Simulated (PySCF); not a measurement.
NO, charge -1, singlet, geometry from GFN2-xTB (a state made from the parent by changing its charge); PBE/6-31G** run with PySCF.

Input for PySCF:
```python
from pyscf import gto, scf, dft

mol = gto.Mole()
mol.atom = '''
    N    -0.00000000   -0.00000000   -0.69049269
    O     0.00000000    0.00000000    0.60418110
'''
mol.basis = '6-31g**'
mol.charge = -1
mol.verbose = 4
mol.build()

mf = dft.RKS(mol)
mf.xc = 'pbe'
mf.kernel()
```

Write the output that PySCF gives for this input, abridged.


```
PySCF version 2.14.0

[INPUT] verbose = 4
[INPUT] num. atoms = 2
[INPUT] num. electrons = 16
[INPUT] charge = -1
[INPUT] spin (= nelec alpha-beta = 2S) = 0
[INPUT] symmetry False subgroup None
[INPUT] Mole.unit = angstrom
[INPUT] Symbol           X                Y                Z      unit          X                Y                Z       unit  Magmom
[INPUT]  1 N      0.000000000000   0.000000000000  -0.690492690000 AA    0.000000000000   0.000000000000  -1.304842075114 Bohr   0.0
[INPUT]  2 O      0.000000000000   0.000000000000   0.604181100000 AA    0.000000000000   0.000000000000   1.141736808638 Bohr   0.0

nuclear repulsion = 22.8891046072077
number of shells = 12
number of NR pGTOs = 54
number of NR cGTOs = 28
basis = 6-31g**
ecp = {}

******** <class 'pyscf.dft.rks.RKS'> ********
method = RKS
initial guess = minao
damping factor = 0
level_shift factor = 0
DIIS = <class 'pyscf.scf.diis.CDIIS'>
diis_start_cycle = 1
diis_space = 8
diis_damp = 0
SCF conv_tol = 1e-09
SCF conv_tol_grad = None
SCF max_cycles = 50
direct_scf = True
direct_scf_tol = 1e-13
XC library pyscf.dft.libxc version 7.1.2
    S. Lehtola, C. Steigemann, M. J. T. Oliveira, and M. A. L. Marques,  SoftwareX 7, 1–5 (2018)
XC functionals = pbe
    J. P. Perdew, K. Burke, and M. Ernzerhof,  Phys. Rev. Lett. 77, 3865 (1996)
    J. P. Perdew, K. Burke, and M. Ernzerhof,  Phys. Rev. Lett. 78, 1396 (1997)
    J. P. Perdew, K. Burke, and M. Ernzerhof,  Phys. Rev. Lett. 77, 3865 (1996)
    J. P. Perdew, K. Burke, and M. Ernzerhof,  Phys. Rev. Lett. 78, 1396 (1997)
radial grids:
    Treutler-Ahlrichs [JCP 102, 346 (1995); DOI:10.1063/1.469408] (M4) radial grids

becke partition: Becke, JCP 88, 2547 (1988); DOI:10.1063/1.454033
pruning grids: <function nwchem_prune>
grids dens level: 3
symmetrized grids: False
atomic radii adjust function: <function treutler_atomic_radii_adjust>
small_rho_cutoff = 0
Set gradient conv threshold to 3.16228e-05
Initial guess from minao.
tot grids = 27984
init E= -129.745442230935

WARN: HOMO -0.153008629934962 == LUMO -0.153008629934961

cycle= 1 E= -129.568931949026  delta_E= 0.177  |g|= 0.713  |ddm|= 1.81
  HOMO = 0.338116197908573  LUMO = 0.36792040177914  gap/eV = 0.81101
cycle= 2 E= -128.975178125602  delta_E= 0.594  |g|= 1.77  |ddm|= 2.69
  HOMO = 0.276890852829271  LUMO = 0.296432007154351  gap/eV = 0.53174
cycle= 3 E= -129.649246107157  delta_E= -0.674  |g|= 0.284  |ddm|= 1.15
  HOMO = 0.213329874280425  LUMO = 0.230627514961319  gap/eV = 0.47069
cycle= 4 E= -129.655107909793  delta_E= -0.00586  |g|= 0.26  |ddm|= 2.57
  HOMO = 0.235489027800958  LUMO = 0.240763334817183  gap/eV = 0.14352
cycle= 5 E= -129.667739213698  delta_E= -0.0126  |g|= 0.0815  |ddm|= 2.54
  HOMO = 0.236172347888466  LUMO = 0.247723357955759  gap/eV = 0.31432
cycle= 6 E= -129.666980442154  delta_E= 0.000759  |g|=  0.1  |ddm|= 2.54
  HOMO = 0.237106281747752  LUMO = 0.239782465898683  gap/eV = 0.07282
cycle= 7 E= -129.667928142628  delta_E= -0.000948  |g|= 0.0759  |ddm|= 0.0261
  HOMO = 0.23045792978575  LUMO = 0.246045205226376  gap/eV = 0.42415
cycle= 8 E= -129.666860369891  delta_E= 0.00107  |g|= 0.104  |ddm|= 2.54
  HOMO = 0.23287976830766  LUMO = 0.243429178390412  gap/eV = 0.28706
cycle= 9 E= -129.667256998659  delta_E= -0.000397  |g|= 0.0941  |ddm|= 0.00568
  HOMO = 0.223911799085553  LUMO = 0.251635262198309  gap/eV = 0.75439
cycle= 10 E= -129.66550083706  delta_E= 0.00176  |g|= 0.131  |ddm|= 2.53
  HOMO = 0.234977921593022  LUMO = 0.241037024899893  gap/eV = 0.16488
cycle= 11 E= -129.667603917237  delta_E= -0.0021  |g|= 0.0848  |ddm|= 2.53
  HOMO = 0.235191844787878  LUMO = 0.240763055458061  gap/eV = 0.15160
cycle= 12 E= -129.667647191977  delta_E= -4.33e-05  |g|= 0.0837  |ddm|= 0.0793
  HOMO = 0.234843250532095  LUMO = 0.241304414096464  gap/eV = 0.17582
cycle= 13 E= -129.667619097162  delta_E= 2.81e-05  |g|= 0.0847  |ddm|= 2.53
  HOMO = 0.234673301092569  LUMO = 0.241028753455973  gap/eV = 0.17294
cycle= 14 E= -129.667600434227  delta_E= 1.87e-05  |g|= 0.0851  |ddm|= 2.53
  HOMO = 0.231820781805661  LUMO = 0.243948521753014  gap/eV = 0.33001
cycle= 15 E= -129.667135150494  delta_E= 0.000465  |g|= 0.0972  |ddm|= 0.00713
  HOMO = 0.220585381044987  LUMO = 0.2549936878819  gap/eV = 0.93630
cycle= 16 E= -129.664729578426  delta_E= 0.00241  |g|= 0.144  |ddm|= 2.53
  HOMO = 0.218934604147703  LUMO = 0.256658664084434  gap/eV = 1.02652
cycle= 17 E= -129.664294549723  delta_E= 0.000435  |g|= 0.151  |ddm|= 0.00386
  HOMO = 0.220532906097227  LUMO = 0.255074136914219  gap/eV = 0.93991
cycle= 18 E= -129.664711804559  delta_E= -0.000417  |g|= 0.145  |ddm|= 0.00392
  HOMO = 0.218894617909914  LUMO = 0.256728640394562  gap/eV = 1.02952
cycle= 19 E= -129.664278444546  delta_E= 0.000433  |g|= 0.152  |ddm|= 0.00402
  HOMO = 0.218323815522834  LUMO = 0.257238942458405  gap/eV = 1.05893
cycle= 20 E= -129.664134280571  delta_E= 0.000144  |g|= 0.154  |ddm|= 0.00322
  HOMO = 0.214770107107422  LUMO = 0.260878660677917  gap/eV = 1.25468
cycle= 21 E= -129.663095067196  delta_E= 0.00104  |g|= 0.169  |ddm|= 0.0121
  HOMO = 0.217078669570248  LUMO = 0.258541611253753  gap/eV = 1.12826
cycle= 22 E= -129.663776974806  delta_E= -0.000682  |g|= 0.159  |ddm|= 0.00543
  HOMO = 0.221384777851508  LUMO = 0.254123592027443  gap/eV = 0.89087
cycle= 23 E= -129.664944398264  delta_E= -0.00117  |g|= 0.141  |ddm|= 2.53
  HOMO = 0.221146135364642  LUMO = 0.254357220108125  gap/eV = 0.90372
cycle= 24 E= -129.664884336313  delta_E= 6.01e-05  |g|= 0.142  |ddm|= 0.000578
  HOMO = 0.224920614179752  LUMO = 0.250777486415278  gap/eV = 0.70360
cycle= 25 E= -129.665763628881  delta_E= -0.000879  |g|= 0.126  |ddm|= 0.0127
  HOMO = 0.233461099299968  LUMO = 0.242108436988546  gap/eV = 0.23531
cycle= 26 E= -129.667425665259  delta_E= -0.00166  |g|= 0.0898  |ddm|= 0.0244
  HOMO = 0.222224901340867  LUMO = 0.253236753807073  gap/eV = 0.84388
cycle= 27 E= -129.665151464846  delta_E= 0.00227  |g|= 0.137  |ddm|= 2.53
  HOMO = 0.223332810922545  LUMO = 0.252194599405132  gap/eV = 0.78537
cycle= 28 E= -129.665404770942  delta_E= -0.000253  |g|= 0.133  |ddm|= 0.00251
  HOMO = 0.221302801112294  LUMO = 0.254392723595218  gap/eV = 0.90042
cycle= 29 E= -129.66487979984  delta_E= 0.000525  |g|= 0.142  |ddm|= 0.00522
  HOMO = 0.217112222465495  LUMO = 0.258472813233334  gap/eV = 1.12548
cycle= 30 E= -129.663773704398  delta_E= 0.00111  |g|= 0.159  |ddm|= 0.00994
  HOMO = 0.219963158725865  LUMO = 0.25556282055451  gap/eV = 0.96872
cycle= 31 E= -129.664562416028  delta_E= -0.000789  |g|= 0.147  |ddm|= 0.00673
  HOMO = 0.231470673281994  LUMO = 0.244089213849616  gap/eV = 0.34337
cycle= 32 E= -129.667086642611  delta_E= -0.00252  |g|= 0.0984  |ddm|= 0.0278
  HOMO = 0.222154363163308  LUMO = 0.253396191354498  gap/eV = 0.85013
cycle= 33 E= -129.665129935551  delta_E= 0.00196  |g|= 0.138  |ddm|= 2.53
  HOMO = 0.225423072604554  LUMO = 0.250176402629083  gap/eV = 0.67357
cycle= 34 E= -129.665882805992  delta_E= -0.000753  |g|= 0.124  |ddm|= 0.00828
  HOMO = 0.232794407681051  LUMO = 0.242531446043854  gap/eV = 0.26496
cycle= 35 E= -129.667333148572  delta_E= -0.00145  |g|= 0.0922  |ddm|= 0.0214
  HOMO = 0.206789827043873  LUMO = 0.26875774034223  gap/eV = 1.68623
cycle= 36 E= -129.66046732733  delta_E= 0.00687  |g|= 0.203  |ddm|= 2.53
  HOMO = 0.203536579804327  LUMO = 0.272012700621609  gap/eV = 1.86333
cycle= 37 E= -129.659256947487  delta_E= 0.00121  |g|= 0.216  |ddm|= 0.00765
  HOMO = 0.208521126418449  LUMO = 0.267025962507492  gap/eV = 1.59200
cycle= 38 E= -129.661076135187  delta_E= -0.00182  |g|= 0.195  |ddm|= 0.0124
  HOMO = 0.206241742975667  LUMO = 0.2692918434626  gap/eV = 1.71568
cycle= 39 E= -129.660268071982  delta_E= 0.000808  |g|= 0.205  |ddm|= 0.00527
  HOMO = 0.205786666063003  LUMO = 0.269744083618339  gap/eV = 1.74037
cycle= 40 E= -129.660102542661  delta_E= 0.000166  |g|= 0.207  |ddm|= 0.0013
  HOMO = 0.207161124078413  LUMO = 0.268379670470811  gap/eV = 1.66584
cycle= 41 E= -129.660598522264  delta_E= -0.000496  |g|= 0.201  |ddm|= 0.00317
  HOMO = 0.232102557783443  LUMO = 0.243753810042711  gap/eV = 0.31705
cycle= 42 E= -129.667159172288  delta_E= -0.00656  |g|= 0.0965  |ddm|= 0.101
  HOMO = 0.220247960619463  LUMO = 0.254595622390783  gap/eV = 0.93465
cycle= 43 E= -129.664801684875  delta_E= 0.00236  |g|= 0.143  |ddm|= 2.53
  HOMO = 0.220511419865844  LUMO = 0.254372624006811  gap/eV = 0.92141
cycle= 44 E= -129.664870458526  delta_E= -6.88e-05  |g|= 0.142  |ddm|= 0.00716
  HOMO = 0.222643620234585  LUMO = 0.252619941740729  gap/eV = 0.81570
cycle= 45 E= -129.665320163636  delta_E= -0.00045  |g|= 0.135  |ddm|= 0.0665
  HOMO = 0.211413925526762  LUMO = 0.264086467686742  gap/eV = 1.43329
cycle= 46 E= -129.662075534559  delta_E= 0.00324  |g|= 0.183  |ddm|= 0.0349
  HOMO = 0.195502272206816  LUMO = 0.279863696432064  gap/eV = 2.29559
cycle= 47 E= -129.655990528492  delta_E= 0.00609  |g|= 0.25  |ddm|= 0.0381
  HOMO = 0.220187775054796  LUMO = 0.255244950937824  gap/eV = 0.95395
cycle= 48 E= -129.664659595988  delta_E= -0.00867  |g|= 0.146  |ddm|= 0.0699
  HOMO = 0.204415971038928  LUMO = 0.270836609594012  gap/eV = 1.80740
cycle= 49 E= -129.659651651961  delta_E= 0.00501  |g|= 0.212  |ddm|= 0.0615
  HOMO = 0.223291832151738  LUMO = 0.252278277342394  gap/eV = 0.78876
cycle= 50 E= -129.665409331345  delta_E= -0.00576  |g|= 0.133  |ddm|= 2.53
SCF not converged.
SCF energy = -129.665409331345
```

The run did not converge; its last values are not results.
